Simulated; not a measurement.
Program: an electronic-structure code.

The input (input.yaml):

```yaml
crystal:
  periodic: [false, false, false]
  atoms:
    - { symbol: W, position_ang: [-0.156578, -0.078938, -0.224869] }
    - { symbol: F, position_ang: [0.194433, 0.310024, 1.68053] }
    - { symbol: Cl, position_ang: [2.189691, -0.549158, -0.367561] }
    - { symbol: O, position_ang: [0.224985, 1.751081, -0.429838] }
    - { symbol: H, position_ang: [0.710445, 2.36857, 0.180698] }
    - { symbol: O, position_ang: [-2.00731, -0.028155, 0.131712] }
    - { symbol: H, position_ang: [-2.481857, -0.643536, 0.72448] }
    - { symbol: O, position_ang: [-0.239544, -1.924919, 0.27846] }
    - { symbol: H, position_ang: [0.563939, -2.419289, 0.531379] }
    - { symbol: O, position_ang: [-0.357017, -0.258741, -2.085102] }
    - { symbol: H, position_ang: [0.100476, 0.233844, -2.791545] }
    - { symbol: Cl, position_ang: [1.431135, 2.943156, 2.145462] }
    - { symbol: H, position_ang: [0.917202, 1.714462, 2.202894] }
basis:
  gaussian: { orbitals: def2-SVP }
hamiltonian:
  xc: pbe
neb:
  order_check: false
  images: 7
  f_tol: 0.05
  max_iterations: 8
  initial_path: linear
  final_atoms:
    - { symbol: W, position_ang: [0.20867481, 0.03752696, -0.30807875] }
    - { symbol: F, position_ang: [-1.62874916, 1.06870848, 2.84239476] }
    - { symbol: Cl, position_ang: [2.57962984, -0.14713973, -0.8022205] }
    - { symbol: O, position_ang: [0.50897062, 1.79505578, -0.95556576] }
    - { symbol: H, position_ang: [1.40188531, 2.13989998, -1.15561331] }
    - { symbol: O, position_ang: [-1.43698306, 0.31167262, 0.47161355] }
    - { symbol: H, position_ang: [-1.71589743, 0.61516364, 1.408947] }
    - { symbol: O, position_ang: [0.47648345, -1.73700821, 0.25582468] }
    - { symbol: H, position_ang: [1.34227909, -2.19260972, 0.25364423] }
    - { symbol: O, position_ang: [-0.44677171, -0.50934525, -1.99657807] }
    - { symbol: H, position_ang: [-0.60666299, 0.11960131, -2.72781864] }
    - { symbol: Cl, position_ang: [1.05202406, 0.84656423, 1.9268416] }
    - { symbol: H, position_ang: [-0.64488284, 1.07031089, 2.7633092] }
  spring: -5.0
```

Run as:

```bash
$ dft run input.yaml --threads 4 --pin off --max-ram 5120MiB --backend cpu --events-out ev --progress --plain --runs-dir out
```

Task: Does this input run?

Result: The input was rejected before any iteration.

```
Error: invalid value for `neb.spring`: must be finite and > 0; got -5 eV/Å²
```

Time and hardware: the PBE/def2-SVP path search behind this (13 atoms in its input) lasted 0.02 s of wall time on 4 threads of Arm Neoverse V1. The host was shared with other jobs. The program was a development build.
